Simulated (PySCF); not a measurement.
Cost against result

Saddle point of CH₈FNSi, closed shell (CH₅N ([CH3][NH2]) + SiH₃F ([F][SiH3]) → CH₇NSi ([CH3][NH][SiH3]) + HF; bonds formed: Si1–N7, F2–H6; bonds broken: Si1–F2, H6–N7), PBE0-D4/def2-TZVP structure:

```xyz
12
angstrom
Si -1.2893 0.4580 -0.0762
F -1.0945 -0.8032 1.7094
H -1.1305 1.1780 -1.3915
H -1.1597 1.5339 0.9245
H -2.5454 -0.2997 -0.2319
H -0.1593 -0.9858 0.8985
N 0.2157 -0.6090 -0.1490
C 1.5068 0.0769 -0.2023
H 0.1435 -1.3196 -0.8686
H 1.5887 0.7388 0.6601
H 1.5999 0.6759 -1.1108
H 2.3241 -0.6440 -0.1621
```

Barriers are electronic and count from the start structure reached by relaxing down the imaginary mode.

Computed with PySCF 2.14 with density fitting (its default auxiliary sets; JK sets also for MP2 and CCSD(T)) (basis: as named in each row); correlated methods freeze the cores. B3LYP uses VWN-RPA correlation. Extrapolation: Hartree–Fock as exp(−7.88 √X), correlation as X^−2.97.

Times are rough, for one single point on 4 threads of a shared host (Arm Neoverse V1).

The estimate by CCSD(T) at an estimated basis limit (MP2 extrapolated from triple and quadruple zeta, plus CCSD(T) − MP2 in triple zeta) is 1.247 eV.

| method | basis | time (s) | barrier (eV) | method less estimate |
| --- | --- | --- | --- | --- |
| HF | STO-3G | under 1 | 2.134 | 0.887 |
| B3LYP-D4 | 6-31G | 4 | 0.794 | -0.453 |
| PBE0-D4 | def2-SVP | 6 | 1.116 | -0.131 |
| PBE-D4 | def2-SVP | 6 | 1.000 | -0.247 |
| MP2 | def2-QZVPP | 9 | 1.210 | -0.036 |
| SPW92 | def2-TZVPP | 16 | 0.816 | -0.431 |
| BHLYP-D4 | def2-TZVPP | 17 | 1.367 | 0.120 |
| PBE0-D4 | def2-TZVPP | 19 | 1.144 | -0.103 |
| B3LYP-D4 | def2-TZVPP | 19 | 1.209 | -0.037 |
| PBE-D4 | def2-TZVPP | 21 | 1.011 | -0.236 |
| r2SCAN-D4 | def2-TZVPP | 53 | 1.162 | -0.085 |
| CCSD(T) | def2-SVP | 56 | 1.317 | 0.070 |
| wB97M-V | def2-TZVPP | 270 | 1.235 | -0.012 |
| CCSD(T) | def2-TZVPP | 1200 | 1.281 | 0.034 |

All methods are single points on the PBE0-D4 structures.

The T1 diagnostic stays at or below 0.012.

The step is the kind of exchange with an N–H group that builds nitride films in atomic layer and chemical vapour deposition.

Labels in which every atom is bracketed show which atoms are joined, not bond orders.
